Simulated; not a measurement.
Consider the ligand exchange at the Si–O bond: `C#CO[SiH2]F` + `NBO` → `NBO[SiH2]F` + `C#CO`.

Isolated molecules relaxed with PBE0-D4/def2-TZVP; ΔE leaves out vibrations. CCSD(T)/CBS adds triple-zeta CCSD(T) − MP2 to the extrapolated MP2 energy (def2 sets, frozen cores). This one scheme is used for every species. DFT in def2-TZVPP. Each species was taken in one conformer, which may not be the lowest.

```json
{"level": "PBE-D4", "ΔE (kJ/mol)": "-8.7"}
{"level": "MP2/def2-TZVPP", "ΔE (kJ/mol)": "-7.2"}
```

Question: What does CCSD(T)/CBS give? (Estimate.)

Answer: Computed: -9.0 kJ/mol. The listed levels differ from it by 0.3, 1.8 kJ/mol.

Largest T1 diagnostic among the species: 0.013.

CCSD(T)/CBS has its own doubt, a few kJ/mol and more with outer-core shells, so smaller differences from it don't rank the levels.

Wall times of runs on species here: CCSD(T)/def2-TZVPP single point (4 runs), 2.7 s to 3.1 min each. They ran on 2 to 4 threads of various Arm Neoverse and Intel Xeon processors (where recorded). Some shared hosts; development build.
